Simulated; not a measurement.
Species: neutral flerovium. Configuration: [Rn] 5f14 6d10 7s2 7p2 (a chosen configuration; the ground configuration is not known).

All-electron calculation, Dirac Kohn-Sham, LDA (Slater exchange, Perdew-Zunger correlation), spin-unpolarised, spherical densities, point nucleus; open shells are shared between the two j in proportion to 2j + 1. Program: a radial shooting solver on a logarithmic mesh with Libxc functionals.

Energy parts (hartree):
total: -49936.2093
kinetic: 75173.2517
electron-nucleus: -142031.1688
Hartree: 17630.2190
exchange-correlation: -708.5112

Orbitals (lengths in bohr, moments of r in powers of bohr):
orbital      occ.  eigenvalue (hartree)       <r>   <1/r>  small-component weight
1s1/2           2             -7453.628  0.009367   203.2                2.20e-01
2s1/2           2             -1529.102   0.03851   54.71                5.44e-02
2p1/2           2             -1480.886   0.02984   54.19                5.45e-02
2p3/2           4             -1036.457   0.04371   29.36                4.03e-02
3s1/2           2             -411.0108    0.1027   18.84                1.91e-02
3p1/2           2             -389.9282   0.09509   18.61                1.90e-02
3p3/2           4             -282.0208    0.1198   11.99                1.48e-02
3d3/2           4             -253.1544    0.1020   11.90                1.47e-02
3d5/2           6             -235.3202    0.1086   10.98                1.38e-02
4s1/2           2             -118.4244    0.2207   7.924                7.46e-03
4p1/2           2             -108.5500    0.2167   7.762                7.34e-03
4p3/2           4             -77.61369    0.2618   5.516                5.70e-03
4d3/2           4             -63.52879    0.2529   5.352                5.47e-03
4d5/2           6             -58.68395    0.2645   5.023                5.15e-03
4f5/2           6             -40.20994    0.2435   4.814                4.79e-03
4f7/2           8             -38.77579    0.2490   4.692                4.66e-03
5s1/2           2             -31.34746    0.4353   3.646                2.86e-03
5p1/2           2             -26.99334    0.4428   3.513                2.74e-03
5p3/2           4             -17.98205    0.5305   2.643                2.06e-03
5d3/2           4             -12.01975    0.5586   2.443                1.82e-03
5d5/2           6             -10.77477    0.5841   2.306                1.69e-03
6s1/2           2              -6.00184    0.8805   1.627                8.77e-04
6p1/2           2              -4.41820    0.9380   1.504                7.73e-04
5f5/2           6              -3.70147    0.6672   1.948                1.26e-03
5f7/2           8              -3.43044    0.6831   1.897                1.21e-03
6p3/2           4              -2.45833     1.167   1.133                5.11e-04
6d3/2           4              -0.71994     1.489  0.8765                3.12e-04
7s1/2           2              -0.57912     2.162  0.6015                1.46e-04
6d5/2           6              -0.56050     1.605  0.8088                2.68e-04
7p1/2    0.666667              -0.25318     2.697  0.4773                8.95e-05
7p3/2     1.33333              -0.10022     3.945  0.3187                3.78e-05

The highest occupied level is 7p3/2 at -2.727 eV. The density falls to 0.001 e/bohr^3 at r = 4.79 bohr.

The calculation behind this took 0.33 s of wall time on one thread (processor not recorded).
